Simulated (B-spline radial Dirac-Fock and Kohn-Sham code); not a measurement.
## How the binding energies of Ds⁷⁷⁺ add up

System: the Ds⁷⁷⁺ ion, configuration [Ar] 3d10 4s2 4p3 (predicted ground configuration); nuclear rms radius 6.0522 fm (A = 282).

Model: multi-electron Dirac-Fock with separately optimised hole states, Breit and Lamb-shift corrections added in first order. Program: a B-spline atomic structure program. The model has no electron correlation. Energies are counted from the vacuum level. Subshells whose hole state is unreliable or did not converge are left out.

All terms are in eV, carry their sign (relaxation lowers the binding energy) and add up to the binding energy; ⟨r⟩ is the mean radius of the orbital in the initial state.

```
subshell  −ε (Koopmans)  relaxation    Breit  self-energy  vacuum polarisation  binding energy  ⟨r⟩ (bohr)
       K       188760.8      -75.16  -920.09      -747.11               252.23        187270.7       0.010
      L1        42563.2      -26.98  -129.45      -141.78                48.07               ?       0.042
      L3        31698.9      -23.95   -94.54       -12.99                -1.22         31566.2       0.045
      M1        15168.8       -5.50   -30.69       -33.98                11.98         15110.6       0.109
      M3        12219.4       -4.43   -21.29        -4.18                -0.39         12189.1       0.122
      M4        11525.8       -6.32   -20.51         1.45                -0.44         11500.0       0.104
      M5        11087.7       -5.43   -14.09         0.46                -0.39         11068.3       0.110
      N1         7371.2       -0.66   -10.75       -11.66                 4.13          7352.3       0.217
    N2,3         6582.8       -0.60   -10.28        -1.95                 0.28          6570.2       0.242
```

Q: Which binding energy belongs in the row of L1?

A: 42313.1 eV, the sum of the terms in that row (to rounding).

For the deepest level, K (1s), the Breit terms make up -0.491 % of the binding energy, QED -0.264 % and orbital relaxation -0.040 %.

Going to the tabulated ground configuration of the next ion removes an electron from N2,3 (4p), computed at 6570.2 eV. NIST lists 6280 ± 120 eV as the ionisation energy of this species (theoretical), -290.21 eV from the computed value. Where a p, d or f shell is open in either ion the computed value averages over both j values and all terms, while the table refers to the lowest levels; that difference holds spin-orbit splitting (largest in heavy or highly charged ions), term energies where several electrons share open shells, and correlation, and it can reach 10 % or more.
